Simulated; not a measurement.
Reactions of CH2BClO, SMILES `O=CBCl`.

Calculated with an electronic-structure code (gas phase, PBE0-D4/def2-TZVP geometries, no zero-point term in ΔE). CCSD(T)/CBS is the MP2 limit (def2-TZVPP, def2-QZVPP) plus CCSD(T) − MP2 in def2-TZVPP, frozen cores. This one scheme is used for every species. DFT in def2-TZVPP. Elements past krypton have def2 core potentials. For Sb, Se outer-core shells are correlated without core-valence functions, which leaves a few kJ/mol of doubt a bond. Scalar relativity is left out up to krypton. One conformer a species, not always the lowest. Close contacts that the SMILES don't draw, and that count in the energies: Cl···Al 2.55 Å in `[CH3][Al]([CH3])[O]BCl`.

```tsv
reaction	CCSD(T)/CBS(def2) (kJ/mol)
`O=CBCl` + `FBF` → `O=CB(F)F` + `BCl`	12
`O=CBCl` + `[CH3][Al]([CH3])[OH]` → `[CH3][Al]([CH3])[O]BCl` + `C=O`	?
`O=CBCl` + `C[SeH]` → `C[Se]BCl` + `C=O`	?
`O=CBCl` + `[SiH3]Cl` → `O=C[SiH2]Cl` + `BCl`	9
`O=CBCl` + `OC(F)(F)F` → `FC(F)(F)OBCl` + `C=O`	-127
`O=CBCl` + CH₃SH → `CSBCl` + `C=O`	-100
`O=CBCl` + `N=C=O` → `O=C=NBCl` + `C=O`	-117
`O=CBCl` + stibine → `Cl[BH][SbH2]` + `C=O`	-19
```

Problem. Fill in the missing values. (Estimate.)

Solution. The calculation gave: `O=CBCl` + `[CH3][Al]([CH3])[OH]` → `[CH3][Al]([CH3])[O]BCl` + `C=O`: -174.9 kJ/mol; `O=CBCl` + `C[SeH]` → `C[Se]BCl` + `C=O`: -94.9 kJ/mol.

Largest T1 diagnostic: 0.018, for `N=C=O`.

Wall-clock times of runs on species here (4 to 13 atoms): PBE0-D4/def2-TZVPP single point (19 runs), 0.35 to 6.5 s each on 2 to 4 threads, plus one NVIDIA H100 GPU for one of the runs; PBE0-D4/def2-TZVP vibrational analysis (17 runs), 3.1 s to 4.7 min each on 2 to 4 threads. They ran on various AMD EPYC, Arm Neoverse and Intel Xeon processors (where recorded). Some hosts and some GPUs were shared with other jobs. The program was a development build.
